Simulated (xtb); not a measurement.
Species: C3H2O2, SMILES `C#CC(=O)O` (charge 0, multiplicity 1).

Question: Give a relaxed geometry from GFN2-xTB (xtb).

Answer: One answer among several that fit: the end point of this relaxation (other conformers can exist; outside a Z-matrix the atoms follow the SMILES, hydrogens last).
Cartesian coordinates (Å) in one orientation:
```xyz
7

C      1.911    -0.171    -0.102
C      0.732     0.036    -0.032
C     -0.674     0.344     0.057
O     -1.124     1.453     0.161
O     -1.424    -0.764     0.009
H      2.942    -0.364    -0.164
H     -2.364    -0.534     0.070
```
